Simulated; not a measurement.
Correlation energies from several functionals, in hartree. Species: Al+ [Ne] 3s2; Cm55+ [Kr] 4d5; Os3+ [Xe] 4f14 5d5; Fr4+ [Hg] 6p3. Calculated with a radial shooting solver on a logarithmic mesh with Libxc functionals: non-relativistic Kohn-Sham, r2SCAN, spin-polarised, spherical densities, point nucleus; meta-GGA in the generalised Kohn-Sham scheme. Every spin shell is full or empty, so the densities are truly spherical. Functionals are evaluated on that one density, not self-consistently.

| functional | Al+ | Cm55+ | Os3+ | Fr4+ |
|---|---|---|---|---|
| PW92 | -0.93086 | -5.2310 | -7.6555 | -8.8834 |
| VWN5 | -0.93526 | -5.2477 | -7.6880 | -8.9194 |
| PZ | -0.92845 | -5.2365 | -7.6549 | -8.8905 |
| Wigner | -0.61579 | -2.2052 | -3.8669 | -4.4533 |
| Chachiyo | -0.91355 | -5.1869 | -7.5674 | -8.7897 |
| PBE | -0.42370 | -2.5056 | -4.4748 | -5.2260 |
| LYP | -0.48111 | -2.3291 | -3.9629 | -4.5709 |
| P86 | -0.48134 | -3.1746 | -5.0226 | -5.8736 |
| TPSS | -0.42829 | -2.5108 | -4.4704 | -5.2216 |
| SCAN | -0.42551 | -2.5218 | -4.5027 | -5.2486 |
| r2SCAN | -0.42889 | -2.5310 | -4.5167 | -5.2673 |

Cost: 4 timed runs behind this took 0.08 to 0.19 s of wall time each, on one thread (processor not recorded).
